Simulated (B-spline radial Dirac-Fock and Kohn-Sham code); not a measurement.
**Np: input and output of one calculation**

ΔSCF core binding energies without Breit or QED terms, calculated with a radial B-spline solver. Keys: rel is the Hamiltonian (dirac, or spin-free x2c and nr, where L3 and M5 stand for the whole 2p and 3d shells), method is hf or an exchange,correlation pair (spin-unpolarised, also for the hole states), nuc the nuclear model, radius_factor scales its radius, rmax is the box in bohr, h the logarithmic mesh step, order the B-spline order, points the quadrature points per cell, c_factor scales the speed of light, and damp, ndamp, maxit and tol steer the iteration. The run stops when the commutator error falls below 10·tol·max(1, Z/10), or the numerical noise floor, and the energy has settled to about 1e-8 Ha; the virial ratio is −V/T.

Input (task.json):

```json
{"items": [{"Z": 93, "q": 0, "cfg": [[1, 0, 2], [2, 0, 2], [2, 1, 6], [3, 0, 2], [3, 1, 6], [3, 2, 10], [4, 0, 2], [4, 1, 6], [4, 2, 10], [4, 3, 14], [5, 0, 2], [5, 1, 6], [5, 2, 10], [5, 3, 4], [6, 0, 2], [6, 1, 6], [6, 2, 1], [7, 0, 2]], "A": 237, "rrms": 5.7436, "do": "settings", "holes": ["K", "L3", "M5"],
  "settings": [{"rel": "dirac", "method": "hf", "nuc": "fermi", "radius_factor": 1.0, "rmax": 45.0, "h": 0.3, "order": 6, "points": 10, "c_factor": 1.0, "maxit": 60, "damp": 0.5, "ndamp": 3, "tol": 1e-08}]}]}
```

Command: `python xray2_run.py task.json out`

Ground-state iterations:

```
iter   energy (Ha)        error
   1   -28838.02889531  3.63e+00
   2   -28843.62090465  3.67e-01
   3   -28846.44647112  1.05e-01
   4   -28846.75332948  4.73e-02
   5   -28846.80494404  1.59e-02
   6   -28846.81298383  6.31e-03
   7   -28846.81390928  2.13e-03
   8   -28846.81416181  1.25e-03
   9   -28846.81424206  2.66e-04
  10   -28846.81424494  3.88e-05
  11   -28846.81424509  4.74e-06
  12   -28846.81424510  7.56e-07
```

The ground state converged in 12 iterations, with total energy -28846.81425 Ha, virial ratio 1.81349 and highest orbital energy -4.98 eV. ΔSCF binding energies: K (1s) 119434.3 eV, L3 (2p3/2) 17675.7 eV, M5 (3d5/2) 3678.6 eV.
